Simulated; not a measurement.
Au4+, 75 electrons, occupied as [Xe] 4f14 5d7.

Calculated with a radial shooting solver on a logarithmic mesh with Libxc functionals: non-relativistic Kohn-Sham, LDA (Slater exchange, Perdew-Wang correlation), spin-polarised, spherical densities, point nucleus; open shells are filled with parallel spins first (spin-orbit coupling, left out, can overturn this in heavy ions); relativity is left out, which matters for an element this heavy.

Energy parts (hartree):
part                       energy
total                 -17856.6273
kinetic                17850.7141
electron-nucleus      -42398.0970
Hartree                 7022.4030
exchange-correlation    -331.6474

Orbitals (lengths in bohr, moments of r in powers of bohr; r(90%) holds 90 % of the orbital's charge):
| orbital | occ. | eigenvalue (hartree) | r(90%) | <r^2> |
|---|---|---|---|---|
| 1s up | 1 | -2685.465 | 0.0341 | 0.0004912 |
| 1s down | 1 | -2685.465 | 0.0341 | 0.0004912 |
| 2s up | 1 | -449.8544 | 0.124 | 0.007642 |
| 2s down | 1 | -449.8440 | 0.124 | 0.007642 |
| 2p up | 3 | -432.6904 | 0.110 | 0.005635 |
| 2p down | 3 | -432.6820 | 0.110 | 0.005635 |
| 3s up | 1 | -106.7794 | 0.297 | 0.04734 |
| 3s down | 1 | -106.7738 | 0.297 | 0.04734 |
| 3p up | 3 | -98.66218 | 0.289 | 0.04357 |
| 3p down | 3 | -98.65666 | 0.289 | 0.04356 |
| 3d up | 5 | -83.46972 | 0.262 | 0.03355 |
| 3d down | 5 | -83.46215 | 0.262 | 0.03355 |
| 4s up | 1 | -24.02971 | 0.642 | 0.2272 |
| 4s down | 1 | -24.01977 | 0.642 | 0.2271 |
| 4p up | 3 | -20.53021 | 0.656 | 0.2330 |
| 4p down | 3 | -20.51966 | 0.656 | 0.2329 |
| 4d up | 5 | -14.08411 | 0.687 | 0.2454 |
| 4d down | 5 | -14.07171 | 0.686 | 0.2451 |
| 4f up | 7 | -5.43864 | 0.778 | 0.2853 |
| 4f down | 7 | -5.42281 | 0.775 | 0.2838 |
| 5s up | 1 | -5.04261 | 1.45 | 1.155 |
| 5s down | 1 | -4.97262 | 1.45 | 1.150 |
| 5p up | 3 | -3.91231 | 1.58 | 1.350 |
| 5p down | 3 | -3.83879 | 1.58 | 1.347 |
| 5d up | 5 | -2.10877 | 2.03 | 2.130 |
| 5d down | 2 | -2.03368 | 2.05 | 2.155 |

The highest occupied level is 5d down at -55.339 eV. Summed over all electrons, <r^2> = 34.39 bohr^2, which gives a Langevin (diamagnetic) susceptibility term of -27.2 x 10^-6 cm^3/mol. For comparison, the ionisation energy in NIST's Atomic Spectra Database is 60 eV (theoretical). In exact Kohn-Sham theory the highest level is minus the ionisation energy, but local and semilocal functionals leave it too shallow, through self-interaction and a potential that decays too fast; potentials with the right tail come closer. Spin moment in Bohr magnetons: 3. The electron density at the nucleus is 3.533e+05 e/bohr^3.

Run time: the run behind this took 0.29 s of wall time on one thread (processor not recorded).
